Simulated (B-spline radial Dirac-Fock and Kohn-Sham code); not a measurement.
**Binding energies of Am⁴⁷⁺**

System: americium as Am⁴⁷⁺ in the configuration [Kr] 4d10 4f2; nuclear rms radius 5.9048 fm (A = 243).

Input file task.json (cfg lists n, l and occupation; rrms is the nuclear radius in fm):

```json
{"items": [{
  "Z": 95,
  "q": 47,
  "cfg": [[1, 0, 2], [2, 0, 2], [2, 1, 6], [3, 0, 2], [3, 1, 6], [3, 2, 10], [4, 0, 2], [4, 1, 6], [4, 2, 10], [4, 3, 2]],
  "A": 243,
  "rrms": 5.9048,
  "do": ["binding"]
}]}
```

Launch: `python xray_run.py task.json out`

These are calculated numbers from a radial finite-basis atomic code; the model is multi-electron Dirac-Fock with separately optimised hole states, Breit and Lamb-shift corrections added in first order. Correlation energy is missing from these numbers. Energies are counted from the vacuum level.

All terms are in eV, carry their sign (relaxation lowers the binding energy) and add up to the binding energy; ⟨r⟩ is the mean radius of the orbital in the initial state.

| subshell | −ε (Koopmans) | relaxation | Breit | self-energy | vacuum polarisation | binding energy | ⟨r⟩ (bohr) |
| --- | --- | --- | --- | --- | --- | --- | --- |
| K (1s) | 128068.3 | -77.90 | -537.97 | -389.47 | 101.92 | 127164.9 | 0.013 |
| L1 (2s) | 26157.4 | -35.39 | -69.18 | -65.13 | 16.52 | 26004.3 | 0.054 |
| L2 (2p1/2) | 25301.5 | -41.32 | -113.76 | -6.80 | 2.19 | ? | 0.043 |
| L3 (2p3/2) | 20802.4 | -34.77 | -59.93 | -6.08 | -0.47 | 20701.1 | 0.054 |
| M1 (3s) | 8330.6 | -11.74 | -14.79 | -15.54 | 3.94 | 8292.4 | 0.139 |
| M2 (3p1/2) | 7944.8 | -13.05 | -24.17 | -2.06 | 0.59 | 7906.1 | 0.131 |
| M3 (3p3/2) | 6873.6 | -10.63 | -12.29 | -1.71 | -0.14 | 6848.8 | 0.149 |
| M4 (3d3/2) | 6277.0 | -13.36 | -10.76 | 0.91 | -0.16 | 6253.6 | 0.128 |
| M5 (3d5/2) | 6065.0 | -12.49 | -7.36 | 0.37 | -0.15 | 6045.4 | 0.134 |
| N1 (4s) | 3577.6 | -2.17 | -4.47 | -4.76 | 1.21 | 3567.4 | 0.289 |
| N2 (4p1/2) | 3400.3 | -2.35 | -7.13 | -0.61 | 0.19 | 3390.4 | 0.285 |
| N3 (4p3/2) | 3071.0 | -1.82 | -3.49 | -0.53 | -0.04 | 3065.1 | 0.314 |
| N4 (4d3/2) | 2791.9 | -2.09 | -2.92 | 0.25 | -0.05 | 2787.0 | 0.303 |
| N5 (4d5/2) | 2727.8 | -1.89 | -1.91 | 0.10 | -0.04 | 2724.1 | 0.311 |
| N6,7 (4f) | 2403.2 | -2.35 | -0.50 | 0.21 | -0.03 | 2400.6 | 0.287 |

Problem. Which binding energy belongs in the row of L2 (2p1/2)?

Solution. 25141.8 eV, the sum of the terms in that row (to rounding).

For the deepest level, K (1s), the Breit terms make up -0.423 % of the binding energy, QED -0.226 % and orbital relaxation -0.061 %.

Spin-orbit splittings: 2p 4440.7 eV, 3p 1057.3 eV, 3d 208.2 eV, 4p 325.2 eV, 4d 62.96 eV.

Going to the tabulated ground configuration of the next ion removes an electron from N6,7 (4f), computed at 2400.6 eV. NIST lists 2410 ± 120 eV as the ionisation energy of this species (theoretical), +9.44 eV from the computed value, within the stated uncertainty.
